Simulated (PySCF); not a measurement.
# Dipole moment and polarisability of `CO[SiH2]n1cccc1`

Species: C₅H₉NOSi.
Geometry (PBE0-D3(BJ)/def2-SVP, Å), atoms numbered from 1 in this order:
```xyz
17
C5H9NOSi angstrom
C     -2.466    0.344   -0.554
O     -2.244   -0.562    0.495
Si    -0.905   -1.523    0.620
N      0.581   -0.568    0.599
C      1.029    0.252    1.616
C      2.132    0.943    1.178
C      2.376    0.538   -0.167
C      1.410   -0.383   -0.492
H     -1.694    1.133   -0.582
H     -3.445    0.823   -0.403
H     -2.480   -0.160   -1.538
H     -1.024   -2.210    1.926
H     -0.774   -2.446   -0.543
H      0.521    0.275    2.578
H      2.710    1.659    1.761
H      3.178    0.880   -0.818
H      1.248   -0.937   -1.415
```

Level: wB97X-D/def2-SVPD (PySCF), static field, nuclei fixed, core orbitals frozen in the response. The polarisability tensor in these axes (au):

```
x   100.54  13.80  -1.09
y    13.80  85.68   3.20
z    -1.09   3.20  90.08
```

Question: Diagonalise the tensor; give its mean and Δα, where Δα² is half the sum of the squared differences of the eigenvalues.

Answer: Principal values 76.62, 90.87 and 108.81 au; mean 92.10 au = 13.65 Å³ = 15.19 × 10⁻⁴⁰ C²·m²/J; Δα = 27.94 au (30 % of the mean).

Question: What is the dipole moment, and where does it point?

Answer: (-0.76, -0.17, -0.88) D, 1.18 D in size, pointing from the negative to the positive side. Measured along this direction, the outermost atoms are H15 at the negative end and H11 at the positive end.

Question: What molar refraction does this α imply?

Answer: Lorentz–Lorenz: R = (4π/3)N_A α = 2.5225 cm³/(mol·Å³) × 13.65 Å³ = 34.4 cm³/mol, in the limit of long wavelengths.

Question: Orientational against electronic polarisability at 298 K (dilute gas, rigid molecules)?

Answer: In Gaussian units μ²/3kT = 11.23 Å³ against 13.65 Å³, a ratio of 0.82; the Debye molar polarisation (4π/3)N_A(α + μ²/3kT) is 62.8 cm³/mol, leaving out the vibrational part.

Question: Rayleigh depolarisation ratio (linearly polarised light, static tensor)?

Answer: ρ = 3Δα²/(45ᾱ² + 4Δα²) = 2341.3/(381706 + 3121.7) = 0.00608.

Question: Give the eigenvalues of the traceless quadrupole moment Θ = ½Σq(3rr − r²1), origin at the centre of nuclear charge.

Answer: -4.40, -0.27, 4.67 D·Å. The values depend on the origin, since the dipole doesn't vanish. The electronic extent ⟨r²⟩ about the same centre is 1248 bohr², a root-mean-square distance of 2.27 Å for the 68 electrons.

Question: Give the principal axes and the span of the nuclei along them.

Answer: Largest value along (0.86, 0.52, 0.04), where the nuclei span 5.78 Å; middle along (-0.16, 0.19, 0.97), 4.21 Å; least along (-0.49, 0.84, -0.24), 4.29 Å. 

One conformer (not necessarily the lowest) at the PBE0-D3(BJ)/def2-SVP geometry, without solvent, vibrations or thermal averaging.

The TDDFT wB97X-D/def2-SVPD run behind this (17 atoms in its input) took 2.1 min on one thread (processor not recorded).
